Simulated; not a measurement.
Basis sets compared for trans-[Mn(NH3)2(ox)2]- (C₄H₆MnN₂O₈⁻). The state is a quintet with charge -1. Geometry PBE-D4/def2-SVP. The program on 2 threads of AMD EPYC 7R13 on a shared host and a share (18 GiB) of an NVIDIA H100 80GB HBM3; times are rough, and most runs start from earlier orbitals.

```csv
atom,x (Å),y (Å),z (Å)
C1,-0.542,1.794,2.052
C2,-1.295,0.461,2.415
C3,0.550,-1.794,-2.047
C4,1.295,-0.458,-2.414
Mn5,-0.003,0.001,-0.001
N6,1.877,-0.734,1.172
N7,-1.882,0.733,-1.176
O8,0.126,1.701,0.918
O9,-0.592,2.785,2.768
O10,-1.969,0.350,3.430
O11,-1.104,-0.487,1.517
O12,-0.129,-1.700,-0.919
O13,0.612,-2.789,-2.757
O14,1.970,-0.347,-3.428
O15,1.098,0.491,-1.518
H16,2.534,-1.305,0.628
H17,1.560,-1.290,1.976
H18,2.383,0.085,1.532
H19,-1.570,1.337,-1.946
H20,-2.570,1.253,-0.619
H21,-2.351,-0.085,-1.584
```

Single mean-field runs in def2-TZVP are fitted with def2-universal-jkfit.

```csv
level,functions,energy (Eh),HOMO (eV),LUMO (eV),wall time
PBE-D4/def2-SVP,257,-2016.7547,-0.77,0.68,9.5 s
PBE0-D4/def2-SVP,257,-2016.7340,-3.33,0.91,8 s
```

Problem. Estimate the rows for PBE-D4/def2-TZVP (with forces), PBE0-D4/def2-TZVP.

Solution. 
```csv
level,functions,energy (Eh),HOMO (eV),LUMO (eV),wall time
PBE-D4/def2-TZVP (with forces),515,-2017.9316,-1.17,0.30,8.5 s
PBE0-D4/def2-TZVP,515,-2017.9015,-3.63,0.77,14 s
```
